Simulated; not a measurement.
Born–Oppenheimer molecular dynamics of CH4ClF2NSn (10 atoms, charge 0, multiplicity 1). It starts from a relaxed structure.

These are results of RKS PBE-D4/def2-SVP, not measurements.

| Quantity | Value |
| --- | --- |
| ensemble | NVT, Langevin thermostat |
| time step | 2 fs |
| steps asked | 40 |
| set temperature | 300 K |
| friction | 0.02 /fs |
| seed | 580332 |

Frames 4 fs apart, positions in Å, forces in eV/Å.

Velocities at 0.0 fs (Å/ps):

```
F -2.37 5.00 3.47
C 1.23 4.49 2.88
F 0.98 -0.70 -0.71
N 3.17 -7.92 -1.97
Sn -0.24 1.07 -1.35
Cl -0.46 -4.24 3.38
H -14.49 -5.79 -5.83
H -7.43 -24.73 -8.99
H 0.29 0.81 4.38
H 33.80 27.58 -8.43
```

```xyz
10
Properties=species:S:1:pos:R:3:forces:R:3 time_fs=0.0 energy_less_start_eV=0.000 T=270
F 0.564 -1.814 -0.954 0.00 0.01 0.01
C 0.387 -1.410 0.367 0.01 -0.01 -0.01
F 1.614 -0.919 0.764 -0.01 0.00 -0.01
N -0.553 -0.393 0.536 -0.01 0.00 0.00
Sn -0.011 1.461 -0.256 -0.01 0.00 -0.01
Cl -2.030 2.124 -1.321 0.00 0.00 0.00
H 0.157 -2.333 0.950 -0.01 0.00 0.00
H -1.514 -0.683 0.320 0.01 0.00 0.00
H 0.246 2.554 1.045 0.00 0.00 0.01
H 1.223 1.361 -1.448 0.00 0.00 0.00
10
Properties=species:S:1:pos:R:3:forces:R:3 time_fs=4.0 energy_less_start_eV=0.139 T=190
F 0.559 -1.796 -0.942 0.18 -0.18 -0.56
C 0.389 -1.393 0.377 0.64 -1.45 -0.24
F 1.615 -0.919 0.756 0.27 0.07 0.29
N -0.540 -0.425 0.533 -0.79 1.71 0.25
Sn -0.013 1.465 -0.260 0.81 -0.12 -0.29
Cl -2.029 2.108 -1.308 -0.13 0.03 -0.09
H 0.114 -2.331 0.921 0.30 0.03 0.19
H -1.470 -0.768 0.303 -0.43 0.14 -0.07
H 0.245 2.567 1.059 -0.05 -0.16 -0.13
H 1.340 1.465 -1.473 -0.81 -0.08 0.65
10
Properties=species:S:1:pos:R:3:forces:R:3 time_fs=8.0 energy_less_start_eV=0.190 T=163
F 0.557 -1.783 -0.939 0.23 -0.35 -0.73
C 0.399 -1.391 0.382 0.56 -1.08 -0.51
F 1.611 -0.919 0.748 0.85 0.25 0.47
N -0.536 -0.434 0.539 -1.50 1.57 0.12
Sn -0.014 1.469 -0.266 0.45 -0.12 0.47
Cl -2.032 2.095 -1.294 -0.24 0.09 -0.19
H 0.122 -2.304 0.929 0.23 -0.56 0.40
H -1.450 -0.854 0.302 -0.04 0.67 0.03
H 0.231 2.555 1.093 -0.10 -0.29 -0.28
H 1.330 1.556 -1.403 -0.43 -0.17 0.22
10
Properties=species:S:1:pos:R:3:forces:R:3 time_fs=12.0 energy_less_start_eV=0.213 T=146
F 0.559 -1.766 -0.943 0.19 -0.58 -0.52
C 0.411 -1.403 0.383 -0.47 -0.98 0.21
F 1.607 -0.918 0.747 1.26 0.34 0.54
N -0.542 -0.427 0.541 -0.56 0.68 0.10
Sn -0.015 1.473 -0.273 -0.50 -0.62 0.94
Cl -2.035 2.081 -1.278 -0.40 0.14 -0.33
H 0.144 -2.332 0.992 0.39 0.38 -0.51
H -1.425 -0.874 0.265 -0.41 0.66 -0.07
H 0.160 2.507 1.069 0.01 0.13 0.25
H 1.275 1.615 -1.324 0.50 -0.15 -0.60
10
Properties=species:S:1:pos:R:3:forces:R:3 time_fs=16.0 energy_less_start_eV=0.166 T=249
F 0.564 -1.752 -0.958 0.10 -0.65 -0.01
C 0.415 -1.429 0.385 -0.70 1.46 -0.53
F 1.612 -0.922 0.760 0.85 0.26 0.34
N -0.559 -0.415 0.549 0.25 -0.18 -0.12
Sn -0.018 1.478 -0.276 -0.36 -0.69 1.05
Cl -2.043 2.067 -1.271 -0.51 0.15 -0.42
H 0.201 -2.310 1.001 -0.13 -0.74 -0.05
H -1.462 -0.783 0.211 -0.04 0.34 0.03
H 0.072 2.482 1.096 0.10 0.19 0.21
H 1.274 1.645 -1.330 0.43 -0.13 -0.51
10
Properties=species:S:1:pos:R:3:forces:R:3 time_fs=20.0 energy_less_start_eV=0.198 T=270
F 0.568 -1.744 -0.975 0.05 -0.47 0.24
C 0.403 -1.442 0.368 -0.53 1.10 0.20
F 1.622 -0.934 0.782 -0.14 0.04 -0.09
N -0.572 -0.412 0.563 -0.02 -0.20 -0.57
Sn -0.024 1.481 -0.276 0.64 -0.37 0.94
Cl -2.053 2.050 -1.265 -0.61 0.16 -0.45
H 0.226 -2.360 0.993 -0.17 0.07 -0.58
H -1.535 -0.633 0.194 0.97 -0.16 0.34
H 0.014 2.441 1.181 0.18 -0.01 -0.33
H 1.296 1.649 -1.431 -0.39 -0.16 0.31
10
Properties=species:S:1:pos:R:3:forces:R:3 time_fs=24.0 energy_less_start_eV=0.333 T=214
F 0.569 -1.739 -0.987 0.03 -0.08 0.05
C 0.380 -1.428 0.349 0.25 0.08 0.72
F 1.632 -0.945 0.804 -0.92 -0.06 -0.45
N -0.576 -0.408 0.565 2.67 0.53 0.27
Sn -0.029 1.485 -0.276 1.07 -0.39 0.57
Cl -2.061 2.029 -1.259 -0.71 0.18 -0.45
H 0.236 -2.407 0.919 -0.30 0.71 -0.50
H -1.496 -0.525 0.225 -1.72 -0.99 -0.63
H -0.021 2.372 1.214 0.26 0.17 -0.29
H 1.264 1.639 -1.522 -0.64 -0.15 0.70
10
Properties=species:S:1:pos:R:3:forces:R:3 time_fs=28.0 energy_less_start_eV=0.323 T=215
F 0.571 -1.742 -0.990 0.16 0.30 -0.56
C 0.359 -1.416 0.336 1.36 1.04 -0.07
F 1.636 -0.953 0.821 -1.32 -0.25 -0.59
N -0.561 -0.396 0.560 -0.78 0.01 -0.69
Sn -0.031 1.485 -0.276 0.32 -0.71 0.46
Cl -2.071 2.014 -1.255 -0.71 0.19 -0.43
H 0.204 -2.386 0.778 -0.56 -0.86 1.03
H -1.548 -0.574 0.216 1.15 -0.27 0.41
H -0.047 2.292 1.195 0.29 0.62 0.33
H 1.152 1.626 -1.508 0.09 -0.07 0.09
10
Properties=species:S:1:pos:R:3:forces:R:3 time_fs=32.0 energy_less_start_eV=0.413 T=196
F 0.574 -1.751 -0.996 0.25 0.58 -0.63
C 0.352 -1.401 0.319 1.13 -1.14 1.33
F 1.634 -0.963 0.833 -1.53 -0.54 -0.76
N -0.554 -0.367 0.553 0.79 -0.86 -0.35
Sn -0.031 1.483 -0.276 -0.69 -0.47 0.88
Cl -2.084 2.009 -1.251 -0.62 0.20 -0.36
H 0.089 -2.450 0.745 0.22 1.45 0.29
H -1.460 -0.694 0.233 -0.78 0.09 -0.14
H -0.043 2.271 1.191 0.31 0.71 0.48
H 1.059 1.627 -1.489 0.92 -0.01 -0.74
10
Properties=species:S:1:pos:R:3:forces:R:3 time_fs=36.0 energy_less_start_eV=0.325 T=271
F 0.585 -1.759 -1.005 0.34 0.51 -0.34
C 0.368 -1.402 0.312 0.65 1.18 0.71
F 1.616 -0.976 0.846 -1.07 -0.72 -0.72
N -0.543 -0.344 0.542 -0.26 -2.02 -0.82
Sn -0.033 1.480 -0.275 -0.35 0.50 0.86
Cl -2.100 2.006 -1.251 -0.44 0.18 -0.27
H -0.007 -2.333 0.738 0.20 -0.62 0.90
H -1.449 -0.761 0.214 0.25 0.94 0.24
H 0.003 2.358 1.229 0.26 0.12 -0.41
H 1.084 1.640 -1.530 0.41 -0.07 -0.16
10
Properties=species:S:1:pos:R:3:forces:R:3 time_fs=40.0 energy_less_start_eV=0.249 T=268
F 0.599 -1.756 -1.014 0.22 0.24 0.51
C 0.393 -1.404 0.321 -1.10 0.49 0.76
F 1.592 -1.003 0.856 -0.08 -0.46 -0.42
N -0.534 -0.338 0.525 0.35 -1.47 -0.56
Sn -0.035 1.480 -0.273 0.31 1.14 0.31
Cl -2.114 2.012 -1.259 -0.21 0.12 -0.14
H -0.070 -2.285 0.850 0.85 -0.14 -0.21
H -1.434 -0.707 0.179 -0.21 0.48 0.06
H 0.086 2.475 1.213 0.13 -0.29 -0.79
H 1.154 1.618 -1.570 -0.25 -0.11 0.49
10
Properties=species:S:1:pos:R:3:forces:R:3 time_fs=44.0 energy_less_start_eV=0.201 T=334
F 0.618 -1.746 -1.012 0.06 0.05 0.85
C 0.403 -1.393 0.337 -2.18 -1.48 0.78
F 1.573 -1.029 0.863 1.13 0.35 0.03
N -0.527 -0.349 0.503 0.20 -0.38 -0.15
Sn -0.033 1.482 -0.271 0.42 0.79 -0.39
Cl -2.124 2.015 -1.266 -0.03 0.05 -0.02
H -0.013 -2.308 0.961 0.80 0.81 -1.36
H -1.458 -0.610 0.161 -0.14 -0.13 0.03
H 0.190 2.534 1.086 0.03 -0.01 -0.17
H 1.177 1.545 -1.550 -0.29 -0.07 0.40
```

Of the whole run (80 fs, mean temperature of the second half 269 K): The mean temperature of the second half is 10 % below the set value. A step of 2 fs is long for free X–H stretches (periods near 10 fs) and can bias their spread and the temperature. A run of 0.08 ps of so small a system gives no equilibrium averages.

Run time: 2.8 min on 2 threads of Arm Neoverse N1, on a shared host, peak memory 0.17 GiB.
